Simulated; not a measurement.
Consider the cleavage of the Si–B bond: `CB([SiH3])Cl` + `[CH3][In]([NH2])[OH]` → `[CH3][In]([NH2])[O][SiH3]` + `CBCl`.

Computed with an electronic-structure code on PBE0-D4/def2-TZVP structures; ΔE is electronic, products minus reactants. CBS: MP2 limit from def2 TZ/QZ plus the TZ coupled-cluster correction, frozen cores. Functionals use def2-TZVPP. B3LYP here is the variant with VWN-RPA as its local correlation; programs differ in this. HSE06 is defined as in plane-wave codes. def2 core potentials past Kr. For In outer-core shells are correlated without core-valence functions, which leaves a few kJ/mol of doubt a bond. Each species was taken in one conformer, which may not be the lowest.

CCSD(T)/CBS gives -131.7 kJ/mol.

**Question.** Another level gave -131.1 kJ/mol. Which?
A. BHLYP/def2-TZVPP
B. r2SCAN-D4/def2-TZVPP
C. B3LYP/def2-TZVPP
D. HSE06/def2-TZVPP

**Answer.** C. B3LYP -131.1, BHLYP -144.4, HSE06 -117.2, r2SCAN-D4 -126.7 kJ/mol.

Largest T1 diagnostic among the species: 0.015.

From BLYP to BHLYP (50 % exact exchange), in def2-TZVPP and without D4, ΔE moves by −21.3 kJ/mol. Leaving LDA and LC-ωPBE aside and taking each functional with its dispersion term where it has one, the values, not all of them listed here, spread over 39.1 kJ/mol, from BHLYP-D4 to revPBE-D4.

CCSD(T)/CBS has its own doubt, a few kJ/mol and more with outer-core shells, so smaller differences from it don't rank the levels.

Wall times of runs on species here (7 to 13 atoms): revPBE-D4/def2-TZVPP single point (4 runs), 1.3 to 4.1 s each on 2 to 4 threads, plus one NVIDIA H100 GPU for one of the runs; PBE0-D4/def2-TZVP vibrational analysis (4 runs), 52 s to 7.9 min each on 2 to 4 threads, plus one NVIDIA H100 GPU for one of the runs. They ran on AMD EPYC 7R13 or Arm Neoverse V2 (where recorded). Some hosts and some GPUs were shared with other jobs. The program was a development build.
